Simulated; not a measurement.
Results of a calculation; reference values are marked as such.
Q: Coulomb parameter of the 5f shell of the neptunium ion Np+ in the model configuration [Rn] 5f3.5 6d1 7s1.5, as a second difference U = [E(n + 0.5) + E(n - 0.5) - 2 E(n)] / (0.5)^2 with all orbitals relaxed. "Bare": the charge of the atom changes with n. "Screened": the 7s shell takes up the change at fixed total charge, which measures U(5f,5f) + U(7s,7s) - 2 U(5f,7s). Code: a radial shooting solver on a logarithmic mesh with Libxc functionals. Model: Dirac Kohn-Sham, LDA (Slater exchange, Perdew-Wang correlation), spin-unpolarised, spherical densities, finite nucleus; open shells are shared between the two j in proportion to 2j + 1; Fermi nuclear charge, rms radius 5.7436 fm. Estimate both.

A: U(bare) = 11.640 eV, U(screened by 7s) = 3.609 eV, against the Slater integral F0(5f,5f) = 18.094 eV with frozen orbitals.

Timing: 5 timed runs behind this took 0.22 to 0.23 s of wall time each (median 0.23 s), on one thread (processor not recorded).
